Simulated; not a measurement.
All-electron atom: Au2+ in [Xe] 4f14 5d8 6p1 (not the ground configuration).

Method: Dirac Kohn-Sham, PBE, spin-unpolarised, spherical densities, finite nucleus; open shells are shared between the two j in proportion to 2j + 1; Fermi nuclear charge, rms radius 5.4371 fm; computed with a radial shooting solver on a logarithmic mesh with Libxc functionals.

Energy parts (hartree):
total: -19042.1626
kinetic: 21861.3629
electron-nucleus: -47875.7525
Hartree: 7336.6996
exchange-correlation: -364.4726

Orbitals (lengths in bohr, moments of r in powers of bohr; r(90%) holds 90 % of the orbital's charge):
| orbital | occ. | eigenvalue (hartree) | r(90%) | <1/r> |
|---|---|---|---|---|
| 1s1/2 | 2 | -2963.348 | 0.0308 | 95.68 |
| 2s1/2 | 2 | -523.2916 | 0.110 | 23.52 |
| 2p1/2 | 2 | -502.0004 | 0.0967 | 23.49 |
| 2p3/2 | 4 | -434.5484 | 0.108 | 19.14 |
| 3s1/2 | 2 | -124.2628 | 0.270 | 8.634 |
| 3p1/2 | 2 | -114.6536 | 0.261 | 8.549 |
| 3p3/2 | 4 | -99.76901 | 0.283 | 7.416 |
| 3d3/2 | 4 | -83.75875 | 0.256 | 7.314 |
| 3d5/2 | 6 | -80.55935 | 0.263 | 7.055 |
| 4s1/2 | 2 | -27.75080 | 0.584 | 3.653 |
| 4p1/2 | 2 | -23.64528 | 0.595 | 3.544 |
| 4p3/2 | 4 | -20.07597 | 0.643 | 3.151 |
| 4d3/2 | 4 | -13.34550 | 0.675 | 2.948 |
| 4d5/2 | 6 | -12.68067 | 0.691 | 2.857 |
| 5s1/2 | 2 | -4.95836 | 1.32 | 1.481 |
| 4f5/2 | 6 | -4.05050 | 0.795 | 2.481 |
| 4f7/2 | 8 | -3.91034 | 0.806 | 2.446 |
| 5p1/2 | 2 | -3.62067 | 1.44 | 1.357 |
| 5p3/2 | 4 | -3.00530 | 1.58 | 1.215 |
| 5d3/2 | 3.2 | -1.19710 | 2.17 | 0.9178 |
| 5d5/2 | 4.8 | -1.13036 | 2.24 | 0.8852 |
| 6p1/2 | 0.333333 | -0.64876 | 4.09 | 0.4514 |
| 6p3/2 | 0.666667 | -0.58312 | 4.44 | 0.4103 |

The highest occupied level is 6p3/2 at -15.868 eV. The electron density at the nucleus is 2.143e+06 e/bohr^3.

Timing: the calculation behind this needed 0.22 s on one thread (processor not recorded).
